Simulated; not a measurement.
The multiplicity was assumed; other spin states weren't computed. def2 core potentials replace the inner electrons of Hf, Zr.

B3LYP has the VWN-RPA correlation part, as in Gaussian. 

Cartesian coordinates (Å):
```xyz
66

Hf     2.5128    -0.0043    -0.0027
Hf    -0.0010     2.5127    -0.0036
Hf    -0.0025    -0.0015     2.5128
Zr    -2.5105     0.0019     0.0004
Zr    -0.0012    -2.5105     0.0015
Zr     0.0003    -0.0007    -2.5105
O      1.4086     1.4073     1.4069
H      1.9710     1.9690     1.9684
O      1.0396     1.0379    -1.0447
O      1.0384    -1.0444     1.0394
O      1.4123    -1.4115    -1.4095
H      1.9584    -1.9817    -1.9786
O     -1.0435     1.0402     1.0387
O     -1.4092     1.4134    -1.4105
H     -1.9784     1.9601    -1.9800
O     -1.4109    -1.4085     1.4138
H     -1.9806    -1.9774     1.9607
O     -1.0437    -1.0428    -1.0425
O      3.5751     1.9635    -0.0649
O      1.9680     3.5726    -0.0656
C      3.1668     3.1628    -0.1222
H      3.9558     3.9507    -0.2240
O      3.5740    -0.0653     1.9656
O      1.9660    -0.0637     3.5738
C      3.1650    -0.1213     3.1647
H      3.9535    -0.2227     3.9532
O      3.5768    -1.9672     0.0664
O      1.9698    -3.5773     0.0671
C      3.1677    -3.1668     0.1240
H      3.9570    -3.9544     0.2270
O      3.5781     0.0625    -1.9650
O      1.9721     0.0631    -3.5761
C      3.1698     0.1196    -3.1649
H      3.9596     0.2218    -3.9521
O     -0.0616     3.5747     1.9643
O     -0.0624     1.9673     3.5731
C     -0.1184     3.1663     3.1636
H     -0.2190     3.9551     3.9517
O     -1.9625     3.5793     0.0642
O     -3.5748     1.9745     0.0650
C     -3.1627     3.1719     0.1216
H     -3.9493     3.9622     0.2242
O      0.0677     3.5771    -1.9662
O      0.0664     1.9706    -3.5769
C      0.1242     3.1684    -3.1660
H      0.2271     3.9578    -3.9535
O     -1.9647     0.0686     3.5780
O     -3.5760     0.0686     1.9722
C     -3.1646     0.1262     3.1698
H     -3.9516     0.2299     3.9595
O      0.0644    -1.9631     3.5789
O      0.0633    -3.5752     1.9739
C      0.1206    -3.1633     3.1713
H      0.2228    -3.9501     3.9616
O     -3.5778    -1.9660    -0.0625
O     -1.9703    -3.5755    -0.0619
C     -3.1686    -3.1648    -0.1206
H     -3.9574    -3.9527    -0.2254
O     -3.5767    -0.0619    -1.9680
O     -1.9683    -0.0638    -3.5766
C     -3.1668    -0.1213    -3.1665
H     -3.9553    -0.2262    -3.9548
O     -0.0656    -3.5774    -1.9666
O     -0.0645    -1.9696    -3.5758
C     -0.1238    -3.1679    -3.1653
H     -0.2289    -3.9565    -3.9534
```
Charge 0, multiplicity 1.

Problem. What is the computed total energy, HOMO, HOMO–LUMO gap, LUMO and dipole moment (B3LYP-D3(BJ)/def2-SVP // PBE-D3(BJ)/def2-SVP)?

Solution. 
```yaml
total_energy: -85979.81 eV
HOMO: -7.80 eV
HOMO–LUMO gap: 6.07 eV
LUMO: -1.72 eV
dipole_moment: 0.09 D
```
